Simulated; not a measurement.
Values are calculated unless marked as measured or tabulated.
The cadmium ion Cd40+, configuration [He] 2p4 3s2 (not the ground configuration).

Code: a radial shooting solver on a logarithmic mesh with Libxc functionals. Model: scalar-relativistic Kohn-Sham, r2SCAN, spin-polarised, spherical densities, finite nucleus; open shells are filled with parallel spins first (spin-orbit coupling, left out, can overturn this in heavy ions); meta-GGA in the generalised Kohn-Sham scheme; Fermi nuclear charge, rms radius 4.6087 fm.

Energy parts (eV):
part                       energy
total                  -97750.304
kinetic                102874.175
electron-nucleus      -206529.282
Hartree                  7493.564
exchange-correlation    -1588.760

Orbitals (lengths in bohr, moments of r in powers of bohr):
| orbital | occ. | eigenvalue (eV) | <1/r> | <r^2> |
|---|---|---|---|---|
| 1s up | 1 | -29818.29 | 50.72 | 0.001243 |
| 1s down | 1 | -29789.57 | 50.76 | 0.001240 |
| 2p up | 3 | -6426.954 | 11.63 | 0.01427 |
| 2p down | 1 | -6362.000 | 11.60 | 0.01439 |
| 3s up | 1 | -2802.950 | 5.067 | 0.1000 |
| 3s down | 1 | -2796.629 | 5.061 | 0.1004 |

The highest occupied level is 3s down at -2796.6 eV. Spin moment in Bohr magnetons: 2. The density falls to 0.001 e/bohr^3 at r = 0.77 bohr. The electron density at the nucleus is 1.491e+05 e/bohr^3 (large components only). The spin density at the nucleus is -107.0 e/bohr^3 (1s -114.0, 3s 7.1). Summed over all electrons, <r^2> = 0.2601 bohr^2, which gives a Langevin (diamagnetic) susceptibility term of -0.206 x 10^-6 cm^3/mol.

Run time: the calculation behind this needed 0.1 s of wall time on one thread (processor not recorded).
